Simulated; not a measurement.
Cost and result for the atomization energy of C4H6F2O, SMILES `F[C@@H]1CO[C@@H](F)C1` (13 atoms, 13 bonds).

Cartesian coordinates in Å:
```
F 1.817 -0.804 -0.837
C 0.759 -0.792 0.060
C -0.545 -0.994 -0.681
O -0.967 0.314 -1.044
C -0.645 1.162 -0.012
F -1.678 1.187 0.919
C 0.606 0.601 0.659
H 0.958 -1.572 0.798
H -0.420 -1.582 -1.589
H -1.289 -1.471 -0.033
H -0.562 2.175 -0.406
H 0.476 0.582 1.741
H 1.490 1.194 0.425
```

Charge 0, multiplicity 1. All single points use the PBE0-D4/def2-TZVP geometry. Program: an electronic-structure code. All runs use 4 threads of an Intel Xeon Platinum 8259CL on a shared host. Times are those of one run each, without the atoms' runs, and a repeat can differ threefold. Electronic energies, without spin–orbit coupling; frozen cores. CCSD(T)/CBS adds CCSD(T) − MP2 in def2-TZVPP to the MP2 limit, and its time is that of the two runs behind it. T1 = 0.012. B3LYP takes the VWN-RPA correlation (the form of Gaussian; ORCA's B3LYP/G). HSE06 is the plane-wave form, built on full-range PBE exchange.

CCSD(T)/CBS is a level of theory with its own doubt, some kJ/mol a heavy atom from the limit and from the frozen cores, so smaller differences don't rank the functionals.

```tsv
level	functions	wall time
LDA (SPW92)/def2-TZVPP	301	2.2 s
BHLYP-D4/def2-TZVPP	301	4.4 s
HSE06-D4/def2-TZVPP	301	4.7 s
r2SCANh-D4/def2-TZVPP	301	6.5 s
r2SCAN-D4/def2-TZVPP (with forces)	301	7 s
B3LYP-D4/def2-TZVPP (with forces)	301	8 s
PBE-QIDH/def2-TZVPP	301	10 s
ωB97X-V/def2-TZVPP	301	11 s
CCSD(T)/def2-SVP	128	15 s
ωB97M-V/def2-TZVPP (with forces)	301	16 s
MP2/def2-QZVPP	579	42 s
CCSD(T)/def2-TZVPP	301	12 min
CCSD(T)/CBS(def2)	–	13 min
```

(1) What atomization energy does each give, and how far from CCSD(T)/CBS? (An estimate is asked.)

Results:

(1) Computed: 
```
                             level  atomization (kJ/mol)  difference from CCSD(T)/CBS  per bond
            LDA (SPW92)/def2-TZVPP                6354.1                        954.3      73.4
               BHLYP-D4/def2-TZVPP                5186.3                       -213.5     -16.4
               HSE06-D4/def2-TZVPP                5457.3                         57.5       4.4
             r2SCANh-D4/def2-TZVPP                5385.3                        -14.5      -1.1
r2SCAN-D4/def2-TZVPP (with forces)                5429.1                         29.3       2.3
 B3LYP-D4/def2-TZVPP (with forces)                5385.4                        -14.4      -1.1
               PBE-QIDH/def2-TZVPP                5395.0                         -4.8      -0.4
                ωB97X-V/def2-TZVPP                5425.9                         26.1       2.0
                  CCSD(T)/def2-SVP                5158.0                       -241.8     -18.6
  ωB97M-V/def2-TZVPP (with forces)                5425.9                         26.1       2.0
                    MP2/def2-QZVPP                5487.1                         87.3       6.7
                CCSD(T)/def2-TZVPP                5263.9                       -135.9     -10.5
                 CCSD(T)/CBS(def2)                5399.8                          0.0       0.0
```

From PBE to PBE0 (25 % exact exchange), in def2-TZVPP and without D4, the atomization energy moves by −130.4 kJ/mol: exact exchange takes away binding that semilocal exchange gives to molecules. The D4 term adds +40.5 kJ/mol with B3LYP and +21.2 kJ/mol with PBE0; it sums over pairs of atoms, weighted by their polarisabilities, and B3LYP, whose exchange is more repulsive, gets the larger term. At CCSD(T), def2-SVP lies −241.8 kJ/mol from the extrapolated value and def2-TZVPP −135.9 kJ/mol: correlation converges slowly with the basis, and small sets miss more of it in the bonded molecule than in its fragments.
